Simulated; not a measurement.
Reactions of `F[SiH](F)[Si](F)(F)F`.

Program: an electronic-structure code. Geometries: PBE0-D4/def2-TZVP. ΔE: electronic, gas phase. CBS: MP2 limit from def2 TZ/QZ plus the TZ coupled-cluster correction, frozen cores. This one scheme is used for every species. Functionals use def2-TZVPP. Elements past krypton have def2 core potentials. For Br, I outer-core shells are correlated without core-valence functions, which leaves a few kJ/mol of doubt a bond. Scalar relativity is left out up to krypton. Each species was taken in one conformer, which may not be the lowest.

```csv
reaction,MP2/CBS(def2) (eV),PBE-D4 (eV),r2SCAN-D4 (eV),HF/CBS(def2) (eV)
`F[SiH](F)[Si](F)(F)F` + CH₄ → `C[SiH](F)F` + `F[SiH](F)F`,-0.52,-0.26,-0.40,-0.53
`F[SiH](F)[Si](F)(F)F` + `N[SiH](O)O` → `O[SiH](O)N[Si](F)(F)F` + `F[SiH2]F`,-1.31,-0.98,-1.21,-1.42
`F[SiH](F)[Si](F)(F)F` + `FBr` → `F[Si](F)(F)Br` + `F[SiH](F)F`,-5.71,-4.86,-5.35,-5.69
`F[SiH](F)[Si](F)(F)F` + tert-butylamine → `CC(C)(C)N[Si](F)(F)F` + `F[SiH2]F`,-1.22,-0.89,-1.10,-1.25
`F[SiH](F)[Si](F)(F)F` + `O[Si](Cl)(Cl)Cl` → `F[Si](F)(F)O[Si](Cl)(Cl)Cl` + `F[SiH2]F`,-1.70,-1.28,-1.57,-1.95
`F[SiH](F)[Si](F)(F)F` + `N[SiH](Cl)Cl` → `F[SiH](F)N[SiH](Cl)Cl` + `F[SiH](F)F`,-1.30,-0.93,-1.14,-1.31
`F[SiH](F)[Si](F)(F)F` + NH₃ → `N[SiH](F)F` + `F[SiH](F)F`,-1.24,-0.90,-1.11,-1.35
`F[SiH](F)[Si](F)(F)F` + HI → `F[Si](F)(F)I` + `F[SiH2]F`,-1.23,-0.88,-1.02,-1.11
`F[SiH](F)[Si](F)(F)F` + H–F → silicon tetrafluoride + `F[SiH2]F`,-1.90,-1.51,-1.84,-2.21
`F[SiH](F)[Si](F)(F)F` + `BN` → `BN[SiH](F)F` + `F[SiH](F)F`,-1.14,-0.75,-0.96,-1.22
```

(1) Give the CCSD(T)/CBS values in the same order. (Estimate.)

Largest T1 diagnostic: 0.013, for `F[SiH](F)[Si](F)(F)F`.

Answers

(1) Computed: -0.46, -1.25, -5.45, -1.15, -1.65, -1.22, -1.17, -1.08, -1.85, -1.06 eV.

Wall times of runs on species here (2 to 19 atoms): PBE-D4/def2-TZVPP single point (23 runs), 0.2 to 13 s each on 2 to 5 threads, plus one NVIDIA H100 GPU for 4 of the runs; PBE0-D4/def2-TZVP vibrational analysis (21 runs), 1.2 s to 5.1 min each on 2 to 4 threads, plus one NVIDIA H100 GPU for 2 of the runs. They ran on various AMD EPYC, Arm Neoverse and Intel Xeon processors (where recorded). Some hosts and some GPUs were shared, and the program was a development build.
